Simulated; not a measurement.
The copper ion Cu5+, configuration [Ne] 3s1 3p6 3d7 (not the ground configuration). All-electron calculation, non-relativistic Kohn-Sham, PBE, spin-polarised, spherical densities, point nucleus; open shells are filled with parallel spins first. Program: a radial shooting solver on a logarithmic mesh with Libxc functionals.

Normalised radial functions P(r) = r R(r), r in bohr:

```
   r/bohr * 3s down (the largest magnitude, 1.34, reaches the edge; | marks zero)
  0.00561                             |   *
 0.006275                             |   *
 0.007075                             |   *
 0.007914                             |    *
 0.008923                             |    *
  0.01006                             |     *
  0.01125                             |     *
  0.01269                             |     *
  0.01431                             |      *
    0.016                             |      *
  0.01804                             |       *
  0.02034                             |       *
  0.02275                             |       *
  0.02565                             |       *
  0.02892                             |       *
  0.03235                             |       *
  0.03648                             |       *
  0.04113                             |      *
    0.046                             |     *
  0.05186                             |    *
  0.05848                             |  *
  0.06541                             |*
  0.07375                            *|
  0.08249                         *   |
    0.093                       *     |
   0.1049                    *        |
   0.1173                  *          |
   0.1322                *            |
   0.1491               *             |
   0.1668               *             |
    0.188               *             |
    0.212                 *           |
   0.2371                     *       |
   0.2674                         *   |
   0.3015                             | *
   0.3372                             |      *
   0.3802                             |            *
   0.4286                             |                  *
   0.4794                             |                      *
   0.5406                             |                         *
   0.6095                             |                          *
   0.6817                             |                         *
   0.7686                             |                       *
   0.8597                             |                    *
   0.9694                             |                *
    1.093                             |            *
    1.222                             |        *
    1.378                             |     *
    1.554                             |   *
    1.738                             | *
     1.96                             |*
     2.21                             *
    2.472                             *
    2.787                             *
```

3s down (empty): eigenvalue -202.67 eV, 2 radial nodes at r = 0.0692, 0.292 bohr, <r> = 0.703 bohr, 90 % of the charge inside 1.05 bohr.

Timing: the run behind this took 0.15 s of wall time on one thread (processor not recorded).
